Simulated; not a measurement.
Total energies of `C=C[SiH](Cl)[SiH]Cl` radical.

```xyz
11

C    -0.204   -1.881    0.817
C     0.504   -0.775    0.610
Si    0.450    0.228   -0.945
Cl   -0.712   -0.727   -2.357
Si   -0.536    2.321   -0.591
Cl    0.516    3.289    0.903
H    -0.859   -2.290    0.054
H    -0.154   -2.425    1.756
H     1.143   -0.399    1.409
H     1.810    0.419   -1.508
H    -1.958    2.239   -0.148
```

Total charge 0; spin multiplicity 2. Geometry: relaxed with PBE0-D4/def2-TZVP. It is one conformer, not always the lowest. Basis def2-TZVPP, the Gaussian-basis code of the program.

RPA on PBE orbitals: Hartree–Fock energy of these orbitals -1575.56480 Eh, correlation -1.56786 Eh (frozen core).

```json
{"functional": "BLYP", "energy without D4 (Eh)": "-1578.66804", "D4 term (kJ/mol)": "-77.3"}
{"functional": "r2SCAN", "energy without D4 (Eh)": "-1578.56394", "D4 term (kJ/mol)": "-9.1"}
{"functional": "B97M-V", "energy without D4 (Eh)": "-1578.34088", "D4 term (kJ/mol)": "–"}
{"functional": "PBE0", "energy without D4 (Eh)": "-1578.07982", "D4 term (kJ/mol)": "-31.6"}
{"functional": "B3LYP", "energy without D4 (Eh)": "-1578.79338", "D4 term (kJ/mol)": "-59.2"}
{"functional": "BHLYP", "energy without D4 (Eh)": "-1578.67277", "D4 term (kJ/mol)": "-50.4"}
{"functional": "CAM-B3LYP", "energy without D4 (Eh)": "-1578.71043", "D4 term (kJ/mol)": "-32.9"}
{"functional": "ωB97M-V", "energy without D4 (Eh)": "-1578.59392", "D4 term (kJ/mol)": "–"}
{"functional": "B2PLYP", "energy without D4 (Eh)": "-1578.14616", "D4 term (kJ/mol)": "–"}
{"functional": "PBE-QIDH", "energy without D4 (Eh)": "-1577.72733", "D4 term (kJ/mol)": "–"}
```

(1) Give the same for LDA (SPW92), PBE, revPBE, r2SCANh, r2SCAN0, HSE06 (plane-wave form), LC-ωPBE, ωB97X-V. (An estimate is asked.)

B3LYP takes the VWN-RPA correlation (the form of Gaussian; ORCA's B3LYP/G). HSE06 is the plane-wave form, built on full-range PBE exchange. The double hybrids freeze the cores in their second-order part.

Results:

(1) The calculation gave: 
```json
{"functional": "LDA (SPW92)", "energy without D4 (Eh)": "-1572.68524", "D4 term (kJ/mol)": "–"}
{"functional": "PBE", "energy without D4 (Eh)": "-1577.93902", "D4 term (kJ/mol)": "-36.5"}
{"functional": "revPBE", "energy without D4 (Eh)": "-1578.40880", "D4 term (kJ/mol)": "-93.4"}
{"functional": "r2SCANh", "energy without D4 (Eh)": "-1578.55464", "D4 term (kJ/mol)": "-9.9"}
{"functional": "r2SCAN0", "energy without D4 (Eh)": "-1578.54209", "D4 term (kJ/mol)": "-11.1"}
{"functional": "HSE06 (plane-wave form)", "energy without D4 (Eh)": "-1578.04674", "D4 term (kJ/mol)": "-29.9"}
{"functional": "LC-ωPBE", "energy without D4 (Eh)": "-1578.22608", "D4 term (kJ/mol)": "–"}
{"functional": "ωB97X-V", "energy without D4 (Eh)": "-1578.46791", "D4 term (kJ/mol)": "–"}
```

LC-ωPBE has ω = 0.4 bohr⁻¹.

Wall-clock times of runs on this molecule (11 atoms): PBE0-D4/def2-TZVPP single point, 2.5 s; B97M-V/def2-TZVPP single point, 3 s; LC-wPBE/def2-TZVPP single point, 3.1 s; wB97M-V/def2-TZVPP single point, 4.2 s; PBE0-D4/def2-TZVP relaxation, 18 s; PBE0-D4/def2-TZVP vibrational analysis, 83 s. They ran on one NVIDIA H100 GPU, with 3 threads (processor not recorded). Some GPUs were shared, and the program was a development build.
